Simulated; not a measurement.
Reactions of GeH$_{4}$Se (`[GeH3][SeH]`).

Gas-phase electronic energies from the program, PBE0-D4/def2-TZVP geometries. CCSD(T)/CBS is the MP2 limit (def2-TZVPP, def2-QZVPP) plus CCSD(T) − MP2 in def2-TZVPP, frozen cores. This one scheme is used for every species, atoms too. No spin–orbit coupling; open shells (•) take unrestricted orbitals. Elements past krypton have def2 core potentials. Bonds to Br, Ga, Ge, In, Se are less sure, by a few kJ/mol each and by 10 to 20 or more in all where they break to atoms, as the def2 sets lack core-valence functions. Scalar relativity is left out up to krypton. Each species was taken in one conformer, which may not be the lowest.

(1) Order these by ΔE at CCSD(T)/CBS, lowest first. (An estimate is asked.)
A. `[GeH3][SeH]` + `F[CH2][InH][SiH3]` → `[SiH3][Se][GeH3]` + `F[CH2][InH2]`
B. `[GeH3][SeH]` + `FC1([SiH3])C[SiH2]1` → `FC1([SeH])C[SiH2]1` + `[SiH3][GeH3]`
C. `[GeH3][SeH]` + `C[Se]C(O)O` → `OC(O)[SeH]` + `C[Se][GeH3]`
D. `[GeH3][SeH]` → `[GeH2][SeH]`• + H•
E. `[GeH3][SeH]` + `CCC(C)C#N` → `C[CH]([GeH3])C#N` + `CC[SeH]`
F. `[GeH3][SeH]` + `[CH3][GaH][CH3]` → `[CH3][Ga]([CH3])[SeH]` + GeH₄
G. `[GeH3][SeH]` + `BCCBr` → `B[CH2][GeH2][SeH]` + `CBr`
H. `[GeH3][SeH]` + `C=NO` → `[OH][GeH2][SeH]` + `C=N`

Largest T1 diagnostic: 0.014, for `C=NO`.

Results:

(1) H (-203.7 kJ/mol), F (-72.8 kJ/mol), G (-49.7 kJ/mol), A (-34.7 kJ/mol), C (+18.4 kJ/mol), B (+65.8 kJ/mol), E (+80.8 kJ/mol), D (+368.4 kJ/mol).

Wall times of runs on species here: PBE0-D4/def2-TZVP vibrational analysis (20 runs), 11 s to 4.7 min each. They ran on 2 to 4 threads of various AMD EPYC, Arm Neoverse and Intel Xeon processors (where recorded), plus one NVIDIA H100 GPU for one of the runs. Some shared hosts and GPUs; development build.
